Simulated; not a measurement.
P4+, configuration [Ne] 3s1. All-electron calculation, scalar-relativistic Kohn-Sham, revPBE, spin-polarised, spherical densities, finite nucleus; open shells are filled with parallel spins first; Fermi nuclear charge, rms radius 3.1889 fm. Program: a radial shooting solver on a logarithmic mesh with Libxc functionals.

Normalised radial functions P(r) = r R(r), r in bohr:

r          1s up   2p up    3s up
0.003336  0.3654  0.0012   0.0363
0.004207  0.4541  0.0020   0.0451
0.005305  0.5626  0.0031   0.0559
0.00669   0.6939  0.0048   0.0689
0.008505  0.8572  0.0076   0.0850
0.01073   1.0441  0.0118   0.1034
0.01353   1.2609  0.0182   0.1247
0.01706   1.5061  0.0281   0.1484
0.02151   1.7746  0.0432   0.1739
0.02713   2.0551  0.0657   0.1996
0.03421   2.3290  0.0990   0.2229
0.04349   2.5759  0.1493   0.2400
0.05485   2.7423  0.2186   0.2440
0.06917   2.7967  0.3138   0.2284
0.08724   2.7031  0.4398   0.1855
0.11      2.4431  0.5986   0.1087
0.1387    2.0308  0.7861  -0.0035
0.175     1.5211  0.9889  -0.1438
0.2224    0.9842  1.1882  -0.2964
0.2805    0.5483  1.3328  -0.4143
0.3538    0.2496  1.3882  -0.4571
0.4461    0.0883  1.3247  -0.3830
0.5626    0.0229  1.1402  -0.1744
0.7096    0.0040  0.8682   0.1434
0.8948    0.0004  0.5709   0.4967
1.138     0.0000  0.3067   0.7868
1.435     0.0000  0.1350   0.8935
1.809     0.0000  0.0448   0.7821
2.282     0.0000  0.0104   0.5237
2.877     0.0000  0.0015   0.2628
3.629     0.0000  0.0001   0.0928
4.576     0.0000  0.0000   0.0210

1s up: eigenvalue -2143.2 eV, 0 radial nodes, <r> = 0.104 bohr, 90 % of the charge inside 0.185 bohr. 2p up: eigenvalue -180.87 eV, 0 radial nodes, <r> = 0.481 bohr, 90 % of the charge inside 0.803 bohr. 3s up: eigenvalue -59.484 eV, 2 radial nodes at r = 0.138, 0.644 bohr, <r> = 1.60 bohr, 90 % of the charge inside 2.34 bohr.

Timing: the calculation behind this needed 0.14 s (wall time) on one thread (processor not recorded).
